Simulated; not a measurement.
Po82+, configuration [He].

All-electron calculation, Dirac Kohn-Sham, PBE, spin-unpolarised, spherical densities, point nucleus. Program: a radial shooting solver on a logarithmic mesh with Libxc functionals.

Energy parts (eV):
part                      energy
total                 -212829.22
kinetic                269211.88
electron-nucleus      -483724.09
Hartree                  3365.26
exchange-correlation    -1682.27

Orbitals (lengths in bohr, moments of r in powers of bohr; r(max) is where P^2 peaks):
orbital,occ.,eigenvalue (eV),r(max),<r^2>
1s1/2,2,-104958.3,0.009443,0.0003314

The highest occupied level is 1s1/2 at -104958 eV. For comparison, the ionisation energy in NIST's Atomic Spectra Database is 105064.3 eV (theoretical). In exact Kohn-Sham theory the highest level is minus the ionisation energy; the functional's error, spin-orbit coupling or QED terms that a run lacks, the filling of open shells and the uncertainty of a tabulated value can all part the two. The density falls to 0.001 e/bohr^3 at r = 0.11 bohr.

Timing: the run behind this needed 0.03 s of wall time on one thread (processor not recorded).
